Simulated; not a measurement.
Program: an electronic-structure code.

input.yaml

```yaml
crystal:
  periodic: [false, false, false]
  atoms:
    - { symbol: C, position_ang: [-0.819214, -1.319055, -0.382364] }
    - { symbol: C, position_ang: [0.173718, -0.153675, -0.037169] }
    - { symbol: C, position_ang: [1.518091, -0.783466, 0.471789] }
    - { symbol: Si, position_ang: [0.509677, 0.870374, -1.599383] }
    - { symbol: Si, position_ang: [-0.550799, 0.915252, 1.364643] }
    - { symbol: O, position_ang: [-1.976615, 1.757646, 0.905341] }
    - { symbol: H, position_ang: [-1.785622, -0.93546, -0.749373] }
    - { symbol: H, position_ang: [-0.405951, -1.976819, -1.164529] }
    - { symbol: H, position_ang: [-1.019895, -1.946916, 0.50184] }
    - { symbol: H, position_ang: [2.258071, -0.007617, 0.726676] }
    - { symbol: H, position_ang: [1.966853, -1.436141, -0.29518] }
    - { symbol: H, position_ang: [1.353402, -1.399162, 1.371681] }
    - { symbol: H, position_ang: [1.428362, 1.946319, -1.307175] }
    - { symbol: H, position_ang: [1.088265, 0.032499, -2.624918] }
    - { symbol: H, position_ang: [-0.720867, 1.433982, -2.104501] }
    - { symbol: H, position_ang: [-0.787291, 0.051702, 2.509492] }
    - { symbol: H, position_ang: [0.390086, 1.94811, 1.733361] }
    - { symbol: H, position_ang: [-2.65787, 1.013727, 0.73147] }
basis:
  gaussian: { orbitals: STO-3G }
hamiltonian:
  xc: b3lyp
md:
  timestep: 0.5
  n_steps: 25
  ensemble: langevin
  temperature: 200.0
  initial_velocities: maxwell_boltzmann
  seed: 55914
```

Launched with:

```bash
$ dft run input.yaml --threads 1 --pin off --max-ram 2048MiB --backend cpu --events-out ev --progress --plain --runs-dir out
```

Q: What happens when this is run?

A: The program refused the input.

```
Error: YAML parse error: error: line 29 column 13: unknown variant `langevin`, expected one of nve, nve_milne, nvt_langevin, nvt_nose_hoover, npt_langevin
  --> <input>:29:13
   |
27 |   timestep: 0.5
28 |   n_steps: 25
29 |   ensemble: langevin
   |             ^ unknown variant `langevin`, expected one of nve, nve_milne, nvt_langevin, nvt_nose_hoover, npt_langevin
30 |   temperature: 200.0
31 |   initial_velocities: maxwell_boltzmann
```

The B3LYP/STO-3G dynamics run behind this (18 atoms in its input) lasted 0.03 s of wall time on one thread of Intel Xeon Platinum 8488C (Sapphire Rapids). The host was shared with other jobs. The program was a development build.
